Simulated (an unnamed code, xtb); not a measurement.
# C2H3BF2O2: 3 structures ranked

3 gas-phase structures of C2H3BF2O2, from a drawn sample of its isomers (lower ones may exist). Each was relaxed with GFN2-xTB; where two conformers were screened, the lower at r2SCAN-D4/def2-SVP is listed:

A. `O=CCOB(F)F`, a singlet
B. `FB1OC[C@H](F)O1`, a singlet
C. `O=C(O)CB(F)F`, a singlet

Task: Make a reasoned guess at their ranking by r2SCAN-D4/def2-SVP single-point energy.

Result: Calculated order at r2SCAN-D4/def2-SVP: C (0.000), B (0.034), A (0.063) eV. Less than 1 kcal/mol parts C and B; B and A, so the order within those pairs means little.

Energies above the lowest of each column, in eV; the last columns are at PBE0-D3(BJ)/def2-SVP geometries:

| structure | GFN2-xTB | HF/STO-3G | r2SCAN-D4/def2-SVP | PBE0-D3(BJ)/def2-SVP | CCSD(T)/def2-SVP + ΔMP2/def2-TZVPP |
| --- | --- | --- | --- | --- | --- |
| C | 0.832 | 2.079 | 0.000 | 0.027 | 0.001 |
| B | 0.000 | 0.000 | 0.034 | 0.000 | 0.034 |
| A | 0.670 | 1.414 | 0.063 | 0.096 | 0.000 |

CCSD(T)/def2-SVP + ΔMP2/def2-TZVPP has A and B and C within 1 kcal/mol of each other at the bottom, and every level picks one of them. CCSD(T)/def2-SVP + ΔMP2/def2-TZVPP orders those it was run on as A (0.000), C (0.001), B (0.034) eV. Less than 1 kcal/mol parts A and C; C and B, so the order within those pairs means little. Flexible structures stand in one conformer each, not always the lowest. The ΔMP2 step shifts differences by up to 0.137 eV, which makes them less sure. ΔMP2 is the change of the MP2 energy from the smaller to the larger basis.

Programs: unnamed code, xtb 6.7.1.

Wall time of the runs with 10 atoms in the input: unnamed code (15 runs), 0.35 to 70 s each. They ran on 2 threads of Intel Xeon at 2.7 GHz. The hosts were shared with other jobs. The unnamed code was a development build.
